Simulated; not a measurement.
The numbers below are computed, except where a source is named.
Question: Excited configurations of Bk IV: one electron is placed in a higher orbital outside [Rn] 5f7. The ground configuration is [Rn] 5f8. Code: a radial shooting solver on a logarithmic mesh with Libxc functionals. Model: scalar-relativistic Kohn-Sham, BLYP, spin-polarised, spherical densities, finite nucleus; open shells are filled with parallel spins first (spin-orbit coupling, left out, can overturn this in heavy ions); Fermi nuclear charge, rms radius 5.82 fm (estimated from 0.836 A^(1/3) + 0.57 fm). Excitation = E - E(ground); binding = E(ion) - E, where the ion is the core of charge +4; n* = 4/sqrt(2 binding) in atomic units, and the quantum defect is n - n*.

| outer orbital | excitation (eV) | binding (eV) | n* | quantum defect | eigenvalue (eV) | <r> (bohr) |
|---|---|---|---|---|---|---|
| 6d | 6.829 | 30.225 | 2.684 | 3.316 | -25.455 | 2.282 |
| 7s | 7.296 | 29.757 | 2.705 | 4.295 | -26.151 | 2.933 |
| 7p | 14.667 | 22.387 | 3.118 | 3.882 | -19.594 | 3.613 |
| 7d | 21.983 | 15.070 | 3.801 | 3.199 | -13.239 | 4.921 |
| 7f | 27.748 | 9.305 | 4.837 | 2.163 | -8.060 | 7.541 |

Estimate the row for 6f.

Answer: excitation (eV) 23.011; binding (eV) 14.043; n* 3.937; quantum defect 2.063; eigenvalue (eV) -11.737; <r> (bohr) 4.347. The Delta-SCF ionisation energy is 37.053 eV (NIST Atomic Spectra Database: 36.0 eV, semi-empirical). Self-interaction in the functional shifts the binding energies and quantum defects, so they are the method's values and not measured ones. Open shells are spherical and high-spin; term and fine-structure splittings are not resolved. Spin-orbit splitting is averaged out at the scalar-relativistic level.

Run times: 8 timed runs behind this took 0.45 to 0.56 s of wall time each (median 0.46 s), on one thread (processor not recorded).
